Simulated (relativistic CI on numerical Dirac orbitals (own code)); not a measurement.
Line list: Electric-dipole lines, Mc XCIII

Calculated at this level of theory: Dirac-Coulomb-Breit CI, KLI orbitals optimised for each configuration, model QED (radiative potential, 1s self-energy scaled to tabulated hydrogen-like ionisation energies up to Z = 110 and extrapolated), unscaled Slater integrals (own radial code, finite nucleus).

Configurations in the expansion (outside the closed core [Ne]): 3s2 3p6 3d5, 3s2 3p5 3d6, 3s2 3p4 3d7, 3s 3p6 3d6, 3p6 3d7, 3s2 3p6 3d4 4s, 3s 3p5 3d7, 3s2 3p6 3d4 4p, 3s2 3p6 3d4 4d, 3s2 3p5 3d5 4s, 3s2 3p6 3d4 4f, 3s2 3p6 3d3 4s2, 3s2 3p6 3d3 4s 4d, 3s2 3p6 3d4 5s, 3s2 3p6 3d3 4p2, 3p6 3d6 4s. Levels of other configurations are missing.

```tsv
λ vac (Å)	Lower	Upper	A (s⁻¹)	log gf	S velocity/length
10.091	3s2 3p6 3d5 2G_7/2 [8]	3s2 3p5 3d6 2F°_5/2 [87]	8.38e+12	-0.11	0.91
10.116	3s2 3p6 3d5 4P_5/2 [2]	3s2 3p5 3d6 4D°_3/2 [76]	9.66e+12	-0.23	0.88
10.122	3s2 3p6 3d5 2H_11/2 [3]	3s2 3p5 3d6 2G°_9/2 [81]	1.03e+13	0.20	0.81
10.138	3s2 3p6 3d5 4G_7/2 [4]	3s2 3p5 3d6 2D°_5/2 [82]	1.21e+13	0.05	0.85
10.150	3s2 3p6 3d5 2G_9/2 [6]	3s2 3p5 3d6 2F°_7/2 [83]	1.42e+13	0.24	0.82
10.152	3s2 3p6 3d5 4G_11/2 [12]	3s2 3p5 3d6 2H°_9/2 [127]	1.06e+13	0.21	0.83
10.163	3s2 3p6 3d5 4D_7/2 [13]	3s2 3p5 3d6 4F°_5/2 [130]	9.58e+12	-0.05	0.87
10.172	3s2 3p6 3d5 2D_5/2 [7]	3s2 3p5 3d6 2D°_3/2 [85]	1.11e+13	-0.16	0.90
10.181	3s2 3p6 3d5 2I_13/2 [14]	3s2 3p5 3d6 2H°_11/2 [129]	1.42e+13	0.42	0.80
10.192	3s2 3p6 3d5 2D_5/2 [1]	3s2 3p5 3d6 2P°_3/2 [36]	1.31e+13	-0.09	0.84
10.193	3s2 3p6 3d5 4G_9/2 [15]	3s2 3p5 3d6 2F°_7/2 [128]	1.00e+13	0.10	0.85
10.208	3s2 3p6 3d5 2D_5/2 [1]	3s2 3p5 3d6 2D°_5/2 [35]	1.58e+13	0.17	0.95
10.223	3s2 3p5 3d6 4F°_9/2 [22]	3s2 3p4 3d7 4F_9/2 [138]	7.05e+12	0.04	1.00
10.236	3s2 3p6 3d5 2G_9/2 [30]	3s2 3p5 3d6 2F°_7/2 [148]	1.22e+13	0.19	0.85
10.239	3s2 3p6 3d5 2G_9/2 [6]	3s2 3p5 3d6 2G°_9/2 [81]	4.08e+12	-0.19	0.91
10.304	3s2 3p6 3d5 4P_5/2 [2]	3s2 3p5 3d6 2F°_5/2 [66]	5.04e+12	-0.32	0.93
10.306	3s2 3p6 3d5 2H_11/2 [42]	3s2 3p5 3d6 2G°_9/2 [179]	1.27e+13	0.31	0.82
10.308	3s2 3p6 3d5 2H_11/2 [3]	3s2 3p5 3d6 2G°_9/2 [73]	3.95e+12	-0.20	0.83
10.333	3s2 3p5 3d6 2D°_5/2 [35]	3s2 3p4 3d7 2D_5/2 [155]	2.40e+13	0.36	0.88
10.336	3s2 3p6 3d5 2H_11/2 [3]	3s2 3p5 3d6 2H°_11/2 [71]	1.19e+13	0.36	0.92
10.356	3s2 3p5 3d6 4G°_11/2 [16]	3s2 3p4 3d7 4G_11/2 [118]	9.36e+12	0.26	0.96
10.430	3s2 3p6 3d5 2G_9/2 [6]	3s2 3p5 3d6 2G°_9/2 [73]	6.81e+12	0.05	0.97
10.441	3s2 3p6 3d5 4G_7/2 [4]	3s2 3p5 3d6 2F°_7/2 [67]	4.23e+12	-0.26	0.92
10.485	3s2 3p6 3d5 2G_7/2 [8]	3s2 3p5 3d6 2G°_7/2 [77]	6.82e+12	-0.05	0.88
10.507	3s2 3p6 3d5 4P_5/2 [2]	3s2 3p5 3d6 4D°_5/2 [59]	3.88e+12	-0.41	0.92
10.521	3s2 3p6 3d5 2H_9/2 [21]	3s2 3p5 3d6 4F°_9/2 [117]	6.29e+12	0.02	0.93
10.524	3s2 3p6 3d5 2D_5/2 [1]	3s2 3p5 3d6 2F°_7/2 [31]	4.51e+12	-0.22	0.96
10.594	3s2 3p6 3d5 4G_11/2 [12]	3s2 3p5 3d6 4G°_11/2 [107]	6.39e+12	0.11	0.89
10.602	3s2 3p6 3d5 2I_13/2 [14]	3s2 3p5 3d6 2I°_13/2 [109]	6.98e+12	0.22	0.90
10.873	3s2 3p6 3d5 2H_11/2 [3]	3s2 3p5 3d6 2I°_13/2 [50]	1.91e+12	-0.32	1.04
```

Terms are leading LS components. Brackets give the number of a level in order of energy, since labels repeat. The list gives strong lines, with weight on those to low levels, among the lowest 200 of 2787 levels, so that lines to higher ones, which can be the strongest, are missing. Levels whose partners in the same complex of configurations lie outside the list can be far off, and so can their lines. Rates are taken at the computed energies, electric ones in the length gauge. A velocity-to-length ratio far from 1 marks an uncertain rate.

At this charge energies of transitions that change n are usually good to better than 1 %, and those within a shell (Δn = 0) to a few per cent.

LS names give the leading component of a level, which can be under half, so a name can repeat, a term be missing and a line seem to break the LS rules.

Time and hardware: the run behind this took 0.9 s (wall time) on one thread (processor not recorded).
